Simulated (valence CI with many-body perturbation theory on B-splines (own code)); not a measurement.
**No⁷¹⁺: key properties**

Calculated by configuration interaction combined with many-body perturbation theory (CI+MBPT): three valence electrons over a frozen Dirac-Fock core [Ar] 3d10, a basis of 11 s, 11 p, 9 d, 7 f, 5 g, 2 h, 1 i functions for each j, with the one-electron correlation potential Σ1 (screened to all orders), the two-electron term Σ2, the three-electron term Σ3, Breit, model QED; selected single and double excitations, second order for the rest (own B-spline code, finite nucleus).

No measured spectrum was set against this ion. As an estimate, large intervals hold to a few tenths of a per cent, small ones and those within an open d or f shell to about a per cent.

Levels are named by their leading jj configuration (3d3/2^4 stands for four electrons in 3d with j = 3/2), which in mixed levels can hold well under half, so a name can repeat and another be missing.

Rates and lifetimes use the calculated energies. Strong lines usually hold to 10 to 20 %, long lifetimes can be off by a factor of two.

(1) What is the ground level?

(2) Name the longest-lived excited levels whose lifetime is computed, and their main decay.

(3) Among levels below 138.30 Ry, which E1 lines absorb most strongly from the ground level?

(4) How well does LS coupling describe the low levels?

(5) Where does the other parity begin?

## Answers

(1) (4s^2 4p1/2) J=1/2, composition 100 % 4s²4p ²P°, g = 0.649.

(2) (4s 4p3/2 4d5/2) J=9/2 at 120.22 Ry lives 867 ps, mostly by M1 to (4s 4p1/2 4d5/2) J=7/2; (4s^2 4p3/2) J=3/2 at 41.15 Ry lives 437 ps, mostly by E1 to (4s 4p1/2^2) J=1/2.

(3) to (4s^2 4d3/2) J=3/2 at 1.498 nm, f = 1.11; to (4s 4p1/2 4p3/2) J=3/2 at 1.657 nm, f = 0.580; to (4s 4p1/2 4p3/2) J=1/2 at 1.650 nm, f = 0.505.

(4) Among the lowest 20 levels the leading LS term, summed over configurations, holds 64 % on average. For single configurations the figures are 64 % in LS and 98 % in jj coupling. Terms mix most in the J = 3/2 level at 74.16 Ry, where the leading one holds 32 %.

(5) At (4s 4p1/2^2) J=1/2, 13.21 Ry.

The run behind this took 2 min of wall time on one thread of Arm Neoverse V1. The host was shared with other jobs.
